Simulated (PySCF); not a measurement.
Bonds: B1-C2 1.540 Å, C2-N3 1.164 Å, N3-C4 1.405 Å. B1 carries H8, H9, H10; C4 carries H5, H6, H7.

- GIAO KT2/pcSseg-1 shieldings
- structure optimised with PBE0-D3(BJ)/def2-SVP
- code: PySCF 2.14
- no relativistic terms, one conformer, one averaged value for each set of equivalent atoms, gas phase

References, each an isolated molecule treated in the same way: ¹³C and ¹H against TMS; ¹¹B vs BF3·OEt2; ¹⁵N against NH3.

```json
{"atoms": "C2", "nucleus": "¹³C", "count": "1", "δ (ppm)": "143.3"}
{"atoms": "H8/H9/H10", "nucleus": "¹H", "count": "3", "δ (ppm)": "1.26"}
{"atoms": "N3", "nucleus": "¹⁵N", "count": "1", "δ (ppm)": "?"}
{"atoms": "C4", "nucleus": "¹³C", "count": "1", "δ (ppm)": "27.5"}
{"atoms": "B1", "nucleus": "¹¹B", "count": "1", "δ (ppm)": "-56.2"}
{"atoms": "H5/H6/H7", "nucleus": "¹H", "count": "3", "δ (ppm)": "?"}
```

**Question.** Estimate the values marked ?.

**Answer.** 
- H5/H6/H7: 3.38 ppm, hydrogen on a carbon bonded to N
- N3: 147.8 ppm, nitrogen bonded to 2 C

Hydrogens on boron are broadened and split by ¹¹B (spin 3/2, 80 %) and 10B (spin 3). A carbon bonded to boron is broadened by the quadrupolar boron nucleus and is often missing from a measured spectrum. Shifts are as computed. Against solution values, carbons near 30 ppm lie about +2 ppm off and those near 130 ppm about -5 ppm. Of 1211 compounds with measured shifts, 218 miss one by over three times the rms of a fit or turn the order of signals round; such compounds aren't used in these exercises. Experimental scales use liquid or dissolved standards, which lie at an offset from isolated NH3 (liquid NH3: subtract about 20 ppm).

The KT2/pcSseg-1 NMR shielding run behind this (10 atoms in its input) took 6.6 s of wall time on one thread (processor not recorded).
